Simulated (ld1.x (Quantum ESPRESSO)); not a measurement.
**Building the ultrasoft potential for Sb (Z = 51) (PBE, scalar-relativistic).**

Sb, ultrasoft, made with ld1.x (Quantum ESPRESSO) 7.5 (PBE, scalar-relativistic). Core [Kr], reference 4d10 5s2 5p2.5 (charge +0.5). Waves: 5s (bound): rcut 2.00, rcutus 2.25 bohr; 5s channel at 0.05 Ry: rcut 2.00, rcutus 2.25 bohr; 5p (bound): rcut 1.45, rcutus 1.95 bohr; 5p channel at 0.5 Ry: rcut 1.45, rcutus 1.95 bohr; 4d (bound): rcut 1.15, rcutus 1.30 bohr; 4d channel at -1.05 Ry: rcut 1.15, rcutus 1.30 bohr. Local part: all-electron potential smoothed inside 1.60 bohr (lloc = -1). Core correction: a·sin(br)/r model core, default radius (core density twice the valence density). Augmentation charge: built from norm-conserving waves at rcut, not smoothed further.

Q: Estimate the cutoffs (Ry, on a coarse ladder) from which the occupation-weighted sum of valence levels, in a spherical-Bessel basis at the reference potential, stays within 10 and 1 mRy of its value at 400 Ry.

A: 90 Ry and 160 Ry.

Q: What does a ghost test show?

A: Ghost state, extra bound levels that the all-electron valence spectrum of the same l lacks: s at -46.1 eV. A true bound ghost makes a file unfit for plane-wave use.

Q: Is the overlap operator S = 1 + Σ q|β⟩⟨β| positive definite (Bessel basis up to 400 Ry)?

A: Yes: its lowest eigenvalue is 0.25 (s channel).

Q: Which valence shell sets the plane-wave cutoff?

A: 4d: its level needs 90 Ry to come within 1 mRy, against 15 Ry for 5p.

Its largest configuration-test error is -9.8 meV (4d10 5s2 5p1). Test run stopped at test 4 of 7 (negative rho).

Timing: the calculation behind this took 1.1 s of wall time on one thread (processor not recorded).
